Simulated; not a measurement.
Reactions of `[AlH2][O][SiH3]`.

Calculated with an electronic-structure code (gas phase, PBE0-D4/def2-TZVP geometries, no zero-point term in ΔE). CCSD(T)/CBS is the MP2 limit (def2-TZVPP, def2-QZVPP) plus CCSD(T) − MP2 in def2-TZVPP, frozen cores. This one scheme is used for every species. Elements past krypton have def2 core potentials. For Br, Ga, Ge, Sn outer-core shells are correlated without core-valence functions, which leaves a few kJ/mol of doubt a bond. Scalar relativity is left out up to krypton. Each species was taken in one conformer, which may not be the lowest. Close contacts that the SMILES don't draw, and that count in the energies: H···Al 2.01 Å in `[AlH2][SiH2][SiH2][SiH3]`.

(1) Order these by ΔE at CCSD(T)/CBS, lowest first. (An estimate is asked.)
A. `[AlH2][O][SiH3]` + `CC[SiH](F)[AlH2]` → `[AlH2][O][SiH2][AlH2]` + `CC[SiH2]F`
B. `[AlH2][O][SiH3]` + `C[NH][SnH2][O]C` → `C[NH][AlH][O][SiH3]` + `C[O][SnH3]`
C. `[AlH2][O][SiH3]` + `[F][GeH]([AlH2])[SiH3]` → `[SiH3][O][AlH][SiH3]` + `[F][GeH2][AlH2]`
D. `[AlH2][O][SiH3]` + H₂O → `[OH][AlH2]` + `O[SiH3]`
E. `[AlH2][O][SiH3]` + `[F][Ga]([Br])[Br]` → `[SiH3][O][AlH][Br]` + `[F][GaH][Br]`
F. `[AlH2][O][SiH3]` + `C1[SiH2][SiH2]1` → `[AlH2][SiH]1C[SiH2]1` + `O[SiH3]`
G. `[AlH2][O][SiH3]` + `C=CCCCC` → `C=CCC[SiH3]` + `CC[O][AlH2]`
H. `[AlH2][O][SiH3]` + `[SiH3][SiH2][SiH3]` → `[AlH2][SiH2][SiH2][SiH3]` + `O[SiH3]`

Largest T1 diagnostic: 0.015, for `[AlH2][SiH]1C[SiH2]1`.

Answers

(1) B (-91.3 kJ/mol), E (-58.0 kJ/mol), A (-2.2 kJ/mol), C (+13.8 kJ/mol), D (+25.7 kJ/mol), F (+111.2 kJ/mol), H (+141.7 kJ/mol), G (+165.4 kJ/mol).

Wall-clock times of runs on species here (3 to 18 atoms): PBE0-D4/def2-TZVPP single point (23 runs), 0.2 to 11 s each on 2 to 4 threads, plus one NVIDIA H100 GPU for 2 of the runs; PBE0-D4/def2-TZVP vibrational analysis (16 runs), 0.8 s to 6.6 min each on 2 to 4 threads, plus one NVIDIA H100 GPU for one of the runs. They ran on various AMD EPYC, Arm Neoverse and Intel Xeon processors (where recorded). Some hosts and some GPUs were shared with other jobs. The program was a development build.
